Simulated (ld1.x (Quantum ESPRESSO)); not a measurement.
# Zn PAW: all-electron and pseudo phase curves

zinc (Zn), PAW, made with ld1.x (Quantum ESPRESSO) 7.5 (PW91, scalar-relativistic). Core [Ar], reference 3d10 4s2 4p0. Waves: 4s (bound): rcut 1.80, rcutus 2.50 bohr; 4s channel at 0.05 Ry: rcut 1.80, rcutus 2.50 bohr; 4p (bound, empty): rcut 1.80, rcutus 2.55 bohr; 4p channel at 0.45 Ry: rcut 1.80, rcutus 2.55 bohr; 3d (bound): rcut 1.25, rcutus 1.35 bohr; 3d channel at 0.55 Ry: rcut 1.25, rcutus 1.35 bohr. Local part: all-electron potential smoothed inside 1.05 bohr (lloc = -1). Core correction: Bessel-smoothed model core inside 0.90 bohr. Augmentation charge: PSQ, radius 1.10 bohr.

The phase is arctan(r·u′/u) with u = r·R(r), unwrapped; energies in Ry, scanned from -3 to 5 Ry. A pole is an energy at which the radial function vanishes at the test radius. The pseudo phase is shifted by a multiple of π to meet the all-electron one at the reference energy, and phase errors are pseudo minus all-electron; the curves can meet again beyond the range given. Levels narrower than the energy grid can be missing from the lists of poles.

Question: For each channel, where are the poles, and over which energies does the pseudopotential scatter like the atom?

Answer:

| channel | radius (bohr) | reference energy (Ry) | poles, all-electron | poles, pseudo | unbroken range about the reference energy with phases within 0.05 rad | phase error 1 Ry above the reference energy (rad) |
| --- | --- | --- | --- | --- | --- | --- |
| s | 2.77 | -0.44 | 0.62 | 0.62 | below 3.0 | -0.000 |
| p | 2.77 | -0.09 | 1.61 | 1.60, 3.94 | below 3.1 | -0.000 |
| d | 2.77 | -0.75 | -0.70, 3.41 | -0.70, 3.42 | the whole range | +0.000 |

The ghost test of this file was not conclusive. Its overlap operator is not positive definite in a basis up to 400 Ry (lowest eigenvalue s -0.05), so the file is unfit for use: the generalised eigenproblem breaks down once the basis is large enough, and its test numbers describe a broken file.

Phases in the s channel:

```tsv
E (Ry)	all-electron	pseudo
-3.00	1.328	1.328
-2.76	1.313	1.313
-2.52	1.295	1.295
-2.28	1.273	1.272
-2.04	1.244	1.244
-1.80	1.204	1.204
-1.56	1.149	1.148
-1.32	1.061	1.061
-1.08	0.906	0.906
-0.84	0.575	0.575
-0.60	-0.155	-0.155
-0.36	-0.901	-0.901
-0.12	-1.245	-1.245
0.12	-1.408	-1.408
0.36	-1.502	-1.502
0.60	-1.565	-1.565
0.84	-1.614	-1.614
1.08	-1.655	-1.655
1.32	-1.692	-1.692
1.56	-1.729	-1.730
1.80	-1.770	-1.771
2.04	-1.816	-1.818
2.28	-1.874	-1.878
2.52	-1.952	-1.961
2.76	-2.067	-2.086
3.00	-2.257	-2.302
3.24	-2.602	-2.711
3.48	-3.174	-3.357
3.72	-3.746	-3.897
3.96	-4.089	-4.189
4.20	-4.277	-4.348
4.44	-4.389	-4.445
4.68	-4.463	-4.511
4.92	-4.516	-4.558
```

Run time: the calculation behind this took 1.6 s of wall time on one thread (processor not recorded).
